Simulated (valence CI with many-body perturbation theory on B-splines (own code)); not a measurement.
The numbers below are computed, except where a source is named.
Bh XLV in three bases

Method: relativistic CI+MBPT: three valence electrons over a frozen Dirac-Fock core [Kr] 4d10 4f14, radial functions for each j: 9 s, 9 p, 8 d, 6 f, 3 g, 1 h, with the one-electron correlation potential Σ1 (screened to all orders), the two-electron term Σ2, the three-electron term Σ3, Breit, model QED; selected single and double excitations, second order for the rest, scaled by the run's own slope (own B-spline code, finite nucleus).

No measured spectrum was set against this ion. As an estimate, large intervals hold to a few tenths of a per cent, small ones and those within an open d or f shell to about a per cent. The list stops below the first excitations out of the core. The start configuration was taken from a lighter ion of the sequence.

The reference run has the lowest level (5s^2 5p1/2) J=1/2 and an ionisation energy of 1937.58 eV. Its largest variational space holds 4206 state functions.

Levels are named by their leading jj configuration (3d3/2^4 stands for four electrons in 3d with j = 3/2), which in mixed levels can hold well under half, so a name can repeat and another be missing. Letters in brackets count levels of one name in rising energy.

Changed runs:
A. basis 6 s, 6 p, 5 d, 3 f, 1 g
B. basis 5 s, 5 p, 4 d, 2 f

Excitation energies of the reference run in cm⁻¹, and shifts in cm⁻¹:

```csv
Level,Reference,A,B
(5s 5p1/2^2) J=1/2,817215,-3.6,+37
(5s^2 5p3/2) J=3/2,1618200,-92,-161
(5s 5p1/2 5p3/2) J=3/2 [a],2342940,-286,-633
(5s 5p1/2 5p3/2) J=5/2,2400990,-140,-205
(5s 5p1/2 5p3/2) J=3/2 [b],2471510,-28,+108
(5s 5p1/2 5p3/2) J=1/2,2476800,-40,+39
Ionisation energy (eV),1937.58,-0.042,-0.09
```

Cost: 3 timed runs behind this took 56 to 76 s of wall time each, on one thread of Arm Neoverse V2. The hosts were shared with other jobs.
